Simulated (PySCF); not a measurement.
# Ionisation energy of No⁷²⁺ by level of theory

No⁷²⁺ [Ar] 3d10 4s2 → No⁷³⁺ [Ar] 3d10 4s1 [4s1/2^1, M_J = 1/2], as a difference of total energies. All numbers are calculated (PySCF 2.14, the two-component X2C-1e Hamiltonian, in an even-tempered Gaussian basis (15 s from 15 bohr⁻², ratio 2.8; 14 p from 20 bohr⁻², ratio 2.8; 8 d from 35 bohr⁻², ratio 2.8; 4 f from 77 bohr⁻², ratio 3)). Correlated levels: [Ne] frozen; the 66 highest virtual spinors dropped. "Screened" scales the spin-orbit matrix elements by Boettger's factors to mimic the two-electron term; Breit and QED terms are absent.

```
                    method  ionisation energy (eV)
           GHF (spin-free)                  6073.3
          GMP2 (spin-free)                  6075.9
 GHF (screened spin-orbit)                  6070.5
GMP2 (screened spin-orbit)                  6073.6
```

Task: How much does correlation contribute at GMP2 (screened spin-orbit)?

Result: 6073.6 − (6070.5) = 3.1 eV, measured against GHF (screened spin-orbit).

Breit and QED terms and the two-electron picture change are absent.

For comparison: 6110 ± 70 eV (theoretical estimate listed by NIST; NIST Atomic Spectra Database, ionization energies).
